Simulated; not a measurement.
Minus the highest occupied eigenvalue as an estimate of the ionisation energy, Yb40+ to Yb59+. The LB94 potential has the -1/r tail that LDA and GGA lack but no energy functional. Calculated with a radial shooting solver on a logarithmic mesh with Libxc functionals: non-relativistic Kohn-Sham, LB94 model potential, spin-polarised, spherical densities, point nucleus; open shells are filled with parallel spins first (spin-orbit coupling, left out, can overturn this in heavy ions); relativity is left out, which matters for an element this heavy.

| species | configuration | HOMO | -e(HOMO) (eV) | <r> (bohr) | IE, NIST (eV) | kind |
|---|---|---|---|---|---|---|
| Yb40+ | [Ar] 3d10 4s2 | 4s | 1889.0 | 0.449 | 1978 | theory |
| Yb41+ | [Ar] 3d10 4s1 | 4s up | 1942.3 | 0.447 | 2036 | semi-emp. |
| Yb42+ | [Ar] 3d10 | 3d | 3441.4 | 0.192 | 3443 | theory |
| Yb43+ | [Ar] 3d9 | 3d down | 3557.9 | 0.190 | 3555 | theory |
| Yb44+ | [Ar] 3d8 | 3d down | 3675.5 | 0.189 | 3677 | theory |
| Yb45+ | [Ar] 3d7 | 3d down | 3794.3 | 0.187 | 3805 | theory |
| Yb46+ | [Ar] 3d6 | 3d down | 3914.1 | 0.185 | 3929 | theory |
| Yb47+ | [Ar] 3d5 | 3d up | 4061.1 | 0.184 | 4051 | theory |
| Yb48+ | [Ar] 3d4 | 3d up | 4185.3 | 0.182 | 4238 | theory |
| Yb49+ | [Ar] 3d3 | 3d up | 4310.7 | 0.181 | 4364 | theory |
| Yb50+ | [Ar] 3d2 | 3d up | 4437.2 | 0.179 | 4502 | theory |
| Yb51+ | [Ar] 3d1 | 3d up | 4564.6 | 0.178 | 4630 | theory |
| Yb52+ | [Ar] | 3p | 4915.6 | 0.205 | 4988 | theory |
| Yb53+ | [Ne] 3s2 3p5 | 3p down | 5027.0 | 0.204 | 5101 | theory |
| Yb54+ | [Ne] 3s2 3p4 | 3p down | 5138.7 | 0.203 | 5224 | theory |
| Yb55+ | [Ne] 3s2 3p3 | 3p up | 5269.2 | 0.202 | 5339 | theory |
| Yb56+ | [Ne] 3s2 3p2 | 3p up | 5383.2 | 0.201 | 5731 | theory |
| Yb57+ | [Ne] 3s2 3p1 | 3p up | 5497.4 | 0.200 | 5860 | theory |
| Yb58+ | [Ne] 3s2 | 3s | 5730.7 | 0.211 | 6111 | theory |
| Yb59+ | [Ne] 3s1 | 3s up | 5845.3 | 0.210 | 6236 | theory |

Reference values: NIST Atomic Spectra Database (exp. = measured, semi-emp. = semi-empirical, theory = theoretical value adopted there). Relativity is left out here, which matters for elements this heavy. Open shells are spherical and high-spin; term and fine-structure splittings are not resolved. For the highly charged ions the gap to NIST does not measure LB94 alone. Relativity, which these runs lack, binds the s electron of Yb59+ more strongly by about 330 eV (Dirac minus Schroedinger energy of a one-electron ion with the same level; inner penetration adds to it), while NIST minus -e(HOMO) is 390.73 eV. Steps in the NIST column where removal passes from j = l + 1/2 to j = l - 1/2 have no counterpart in these runs.

Timing: 20 timed runs behind this took 0.06 to 0.11 s of wall time each (median 0.09 s), on one thread (processor not recorded).
